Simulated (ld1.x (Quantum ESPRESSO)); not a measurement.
# Building the PAW potential for astatine (PBE, scalar-relativistic).

```
Element                 : astatine
Generator               : ld1.x (Quantum ESPRESSO) 7.5
Type                    : PAW
Functional              : PBE
Relativity              : scalar-relativistic
Frozen core             : [Xe] 4f14 5d10
Valence charge          : 7
Reference configuration : 6s2 6p4.5 (charge +0.5)
Partial waves           : 6s (bound): rcut 1.50, rcutus 1.90 bohr; 6s channel at 0.6 Ry: rcut 1.50, rcutus 1.90 bohr; 6p (bound): rcut 1.85, rcutus 2.50 bohr; 6p channel at 1.2 Ry: rcut 1.85, rcutus 2.50 bohr; 6d channel at 0.25 Ry: rcut 1.85, rcutus 2.40 bohr; 6d channel at 1.7 Ry: rcut 1.85, rcutus 2.40 bohr
Local potential         : all-electron potential smoothed inside 2.15 bohr (lloc = -1)
Core correction         : a·sin(br)/r model core inside 0.95 bohr
Augmentation charge     : BESSEL, radius 1.60 bohr
```

All-electron outer shells of the reference configuration (PBE, scalar-relativistic, ld1.x):

```json
{"shell": "5d", "level (eV)": "-43.95", "outermost node (bohr)": "0.49", "outermost maximum (bohr)": "0.97"}
{"shell": "6s", "level (eV)": "-23.49", "outermost node (bohr)": "0.93", "outermost maximum (bohr)": "1.70"}
{"shell": "6p", "level (eV)": "-10.45", "outermost node (bohr)": "1.07", "outermost maximum (bohr)": "2.16"}
```

Does the generator finish with these settings?

No. ld1.x (Quantum ESPRESSO) 7.5 stopped with "new_paw_hamiltonian: negative rho": the spherical valence density built from the smooth waves and the augmentation charge turned negative at some radius.

The calculation behind this lasted 0.79 s of wall time on one thread (processor not recorded).
